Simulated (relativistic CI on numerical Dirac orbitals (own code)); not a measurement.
**Radial parameters of Pa⁴³⁺**

Computed by Dirac-Coulomb-Breit CI, orbitals from a KLI potential per configuration, QED by a radiative potential, unscaled Slater integrals (own radial code, finite nucleus).

Slater integrals F^k, G^k are unscaled and averaged over j, outside the closed core [Ar] 3d10; ζ comes from projecting the Hamiltonian with its Breit term on Σ l·s of the shell.

- 4s2 4p6 4d10 4f2: F^2(4f,4f) = 348010, F^4(4f,4f) = 228220, F^6(4f,4f) = 167360, ζ(4f) = 32051 cm⁻¹; <r>(4f) = 0.3056, <r^2>(4f) = 0.1061 (bohr units).
- 4s2 4p6 4d9 4f3: ζ(4d) = 158610, F^2(4f,4f) = 347470, F^4(4f,4f) = 227850, F^6(4f,4f) = 167080, F^2(4d,4f) = 306850, F^4(4d,4f) = 199250, G^1(4d,4f) = 310320, G^3(4d,4f) = 215340, G^5(4d,4f) = 158620, ζ(4f) = 31818 cm⁻¹; <r>(4d) = 0.3284, <r^2>(4d) = 0.1235, <r>(4f) = 0.306, <r^2>(4f) = 0.1064 (bohr units).
- 4s2 4p6 4d10 4f 5s: ζ(4f) = 32587, G^3(4f,5s) = 44287 cm⁻¹; <r>(4f) = 0.3037, <r^2>(4f) = 0.1047, <r>(5s) = 0.5493, <r^2>(5s) = 0.3371 (bohr units).

Averages of the first 10 configurations, taken without configuration mixing, which lowers the lowest level and can move excited configurations by several eV; other configurations of the list can lie among them:

```tsv
Configuration	Parity	States	Average energy above the lowest level (eV)
4s2 4p6 4d10 4f2	even	91	20.1
4s2 4p6 4d9 4f3	odd	3640	344.9
4s2 4p6 4d10 4f 5s	odd	28	413.7
4s2 4p5 4d10 4f3	even	2184	717.0
4s2 4p6 4d10 4f 5p	even	84	551.4
4s2 4p6 4d10 5s2	even	1	823.2
4s 4p6 4d10 4f3	odd	728	1047.6
4s2 4p6 4d10 5s 5p	odd	12	956.8
4s2 4p6 4d10 4f 5d	odd	140	708.0
4s2 4p6 4d9 4f2 5s	even	1820	734.7
```

Timing: the calculation behind this needed 1.8 s of wall time on one thread (processor not recorded).
